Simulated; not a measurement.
The numbers below are computed, except where a source is named.
Es2+, configuration [Rn] 5f11.

Level of theory: non-relativistic Kohn-Sham, r2SCAN, spin-polarised, spherical densities, point nucleus; open shells are filled with parallel spins first (spin-orbit coupling, left out, can overturn this in heavy ions); meta-GGA in the generalised Kohn-Sham scheme; relativity is left out, which matters for an element this heavy (a radial shooting solver on a logarithmic mesh with Libxc functionals).

Energy parts (hartree):
total: -30549.7079
kinetic: 30544.0001
electron-nucleus: -72454.2947
Hartree: 11852.4710
exchange-correlation: -491.8843

Orbitals (lengths in bohr, moments of r in powers of bohr; r(max) is where P^2 peaks; r(90%) holds 90 % of the orbital's charge):
1s up: occ. 1; eigenvalue (hartree) -4303.537; <r^2> 0.0003114; r(90%) 0.0271; <r> 0.01527; r(max) 0.01014
1s down: occ. 1; eigenvalue (hartree) -4303.537; <r^2> 0.0003114; r(90%) 0.0271; <r> 0.01527; r(max) 0.01014
2s up: occ. 1; eigenvalue (hartree) -759.1145; <r^2> 0.004754; r(90%) 0.0975; <r> 0.06371; r(max) 0.05473
2s down: occ. 1; eigenvalue (hartree) -759.1137; <r^2> 0.004754; r(90%) 0.0975; <r> 0.06371; r(max) 0.05473
2p up: occ. 3; eigenvalue (hartree) -736.0488; <r^2> 0.003485; r(90%) 0.0865; <r> 0.05369; r(max) 0.04234
2p down: occ. 3; eigenvalue (hartree) -736.0482; <r^2> 0.003485; r(90%) 0.0865; <r> 0.05369; r(max) 0.04234
3s up: occ. 1; eigenvalue (hartree) -196.5569; <r^2> 0.02830; r(90%) 0.229; <r> 0.1577; r(max) 0.1472
3s down: occ. 1; eigenvalue (hartree) -196.5246; <r^2> 0.02830; r(90%) 0.229; <r> 0.1577; r(max) 0.1472
3p up: occ. 3; eigenvalue (hartree) -185.1153; <r^2> 0.02574; r(90%) 0.222; <r> 0.1493; r(max) 0.1377
3p down: occ. 3; eigenvalue (hartree) -185.0863; <r^2> 0.02574; r(90%) 0.222; <r> 0.1493; r(max) 0.1377
3d up: occ. 5; eigenvalue (hartree) -163.7608; <r^2> 0.01935; r(90%) 0.198; <r> 0.1290; r(max) 0.1071
3d down: occ. 5; eigenvalue (hartree) -163.7406; <r^2> 0.01935; r(90%) 0.198; <r> 0.1290; r(max) 0.1071
4s up: occ. 1; eigenvalue (hartree) -51.92558; <r^2> 0.1235; r(90%) 0.471; <r> 0.3315; r(max) 0.3177
4s down: occ. 1; eigenvalue (hartree) -51.92135; <r^2> 0.1235; r(90%) 0.471; <r> 0.3315; r(max) 0.3177
4p up: occ. 3; eigenvalue (hartree) -46.47632; <r^2> 0.1231; r(90%) 0.473; <r> 0.3298; r(max) 0.3138
4p down: occ. 3; eigenvalue (hartree) -46.47049; <r^2> 0.1231; r(90%) 0.473; <r> 0.3298; r(max) 0.3138
4d up: occ. 5; eigenvalue (hartree) -36.29739; <r^2> 0.1201; r(90%) 0.476; <r> 0.3237; r(max) 0.3005
4d down: occ. 5; eigenvalue (hartree) -36.28724; <r^2> 0.1201; r(90%) 0.475; <r> 0.3237; r(max) 0.3006
4f up: occ. 7; eigenvalue (hartree) -22.13266; <r^2> 0.1082; r(90%) 0.467; <r> 0.3057; r(max) 0.2518
4f down: occ. 7; eigenvalue (hartree) -22.11129; <r^2> 0.1082; r(90%) 0.467; <r> 0.3056; r(max) 0.2519
5s up: occ. 1; eigenvalue (hartree) -11.74438; <r^2> 0.5064; r(90%) 0.947; <r> 0.6737; r(max) 0.6422
5s down: occ. 1; eigenvalue (hartree) -11.65507; <r^2> 0.5050; r(90%) 0.946; <r> 0.6728; r(max) 0.6415
5p up: occ. 3; eigenvalue (hartree) -9.52786; <r^2> 0.5458; r(90%) 0.989; <r> 0.6980; r(max) 0.6580
5p down: occ. 3; eigenvalue (hartree) -9.43476; <r^2> 0.5443; r(90%) 0.988; <r> 0.6969; r(max) 0.6572
5d up: occ. 5; eigenvalue (hartree) -5.59951; <r^2> 0.6595; r(90%) 1.10; <r> 0.7627; r(max) 0.6959
5d down: occ. 5; eigenvalue (hartree) -5.50029; <r^2> 0.6584; r(90%) 1.10; <r> 0.7618; r(max) 0.6947
5f up: occ. 7; eigenvalue (hartree) -0.99620; <r^2> 1.307; r(90%) 1.64; <r> 1.041; r(max) 0.8110
5f down: occ. 4; eigenvalue (hartree) -0.90342; <r^2> 1.358; r(90%) 1.68; <r> 1.057; r(max) 0.8111
6s up: occ. 1; eigenvalue (hartree) -1.95137; <r^2> 2.629; r(90%) 2.19; <r> 1.534; r(max) 1.385
6s down: occ. 1; eigenvalue (hartree) -1.90248; <r^2> 2.694; r(90%) 2.22; <r> 1.553; r(max) 1.396
6p up: occ. 3; eigenvalue (hartree) -1.34229; <r^2> 3.327; r(90%) 2.48; <r> 1.721; r(max) 1.517
6p down: occ. 3; eigenvalue (hartree) -1.30707; <r^2> 3.419; r(90%) 2.52; <r> 1.745; r(max) 1.531

The highest occupied level is 5f down at -24.583 eV. The spin density at the nucleus is 0.769 e/bohr^3 (1s 0.000, 2s -0.211, 3s -1.012, 4s 0.545, 5s -2.907, 6s 4.355). Summed over all electrons, <r^2> = 55.15 bohr^2, which gives a Langevin (diamagnetic) susceptibility term of -43.7 x 10^-6 cm^3/mol. The electron density at the nucleus is 7.02e+05 e/bohr^3. The density falls to 0.001 e/bohr^3 at r = 3.54 bohr. Virial ratio -V/T = 2.00019.

Run time: the calculation behind this took 0.16 s (wall time) on one thread (processor not recorded).
